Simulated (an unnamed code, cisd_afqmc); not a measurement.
System: GeSiH4, charge 0, singlet. No result for the triplet is given here. GeSiH4 (SMILES [GeH][SiH3]).
B3LYP-D3(BJ)/def2-TZVP minimum from the unnamed code:
```
Si
H 1 1.4851
H 1 1.4887 2 107.73
H 1 1.4887 2 107.73 3 -116.18
Ge 1 2.4711 2 113.86 3 121.91
H 5 1.5996 1 87.71 2 180.00
```
Charge 0, spin multiplicity 1.

Total energies in def2-SVP, 12 correlated electrons, 19 frozen orbitals. Radicals and triplets start from unrestricted determinants; spin-orbit coupling is neglected. Cores are frozen in correlated methods (noble-gas shells, and filled d and f shells in the p block). No relativity. The Monte Carlo rows (phaseless AFQMC, CISD trial, step 0.005/hartree) carry one-sigma bars that omit the constraint's bias. Outlying blocks are dropped, and bars are widened where a walk drifts. Over all cases where full CI ran beside it in this data, AFQMC minus full CI had a median of +0.1 mEh and passed +0.4 mEh in a tenth of the cases. The restricted determinant of H4GeSi ([SiH3][GeH], singlet) is unstable towards broken spin symmetry in at least one set run.

The bar of a AFQMC/CISD walk is widened from 0.31 to 0.41 mEh (rounded up to 0.5 in the table), since its error had not levelled off in the blocking analysis, or few joins of blocks were possible.

| method | program | energy (Eh) | minus CCSDTQ (mEh) |
|---|---|---|---|
| HF | unnamed code | -2366.22220 | 234.31 |
| MP2 | unnamed code | -2366.40371 | 52.80 |
| CCSD | unnamed code | -2366.44926 | 7.25 |
| CCSD(T) | unnamed code | -2366.45506 | 1.44 |
| CCSDT(Q) | unnamed code | -2366.45647 | 0.03 |
| CCSDTQ | unnamed code | -2366.45651 | 0.00 |
| AFQMC/CISD | cisd_afqmc | -2366.4571 ± 0.0005 | -0.5 ± 0.5 |

Rough core times of the unnamed code's runs on a shared machine: CCSD(T) under 20 s, CCSDT(Q) 30 s, CCSDTQ 40 min.
